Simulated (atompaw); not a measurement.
# Building the PAW (atompaw) potential for chlorine (Cl) (PBEsol, non-relativistic).

| Quantity | Value |
| --- | --- |
| Element | Cl |
| Generator | atompaw 4.2.0.5 |
| Type | PAW |
| Functional | PBEsol |
| Relativity | non-relativistic |
| Frozen core | [Ne] |
| Valence charge | 7 |
| Reference configuration | 3s2 3p4 (charge +1) |
| Partial waves | 3s (bound): rc 0.90 bohr; 3s channel at -1.75 Ry: rc 1.40 bohr; 3p (bound): rc 1.40 bohr; 3p channel at -0.5 Ry: rc 1.40 bohr |
| Local potential | bessel scheme, radius 1.00 bohr |
| Core correction | smooth core density matched at 0.95 bohr |
| Augmentation charge | sinc compensation charge, radius 1.10 bohr; PAW radius 1.40 bohr; waves and projectors: custom polynom vanderbiltortho |

All-electron outer shells of the reference configuration (PBEsol, non-relativistic, ld1.x):

| shell | level (eV) | outermost node (bohr) | outermost maximum (bohr) |
| --- | --- | --- | --- |
| 3s | -31.83 | 0.56 | 1.27 |
| 3p | -19.39 | 0.53 | 1.39 |

Question: Does the generator finish with these settings?

Answer: No. atompaw 4.2.0.5 stopped with "atompaw: The overlap operator has at least one negative eigenvalue!": the overlap operator built from these waves and projectors is not positive definite.

Run time: the atompaw run behind this lasted 0.08 s of wall time on one thread (processor not recorded).
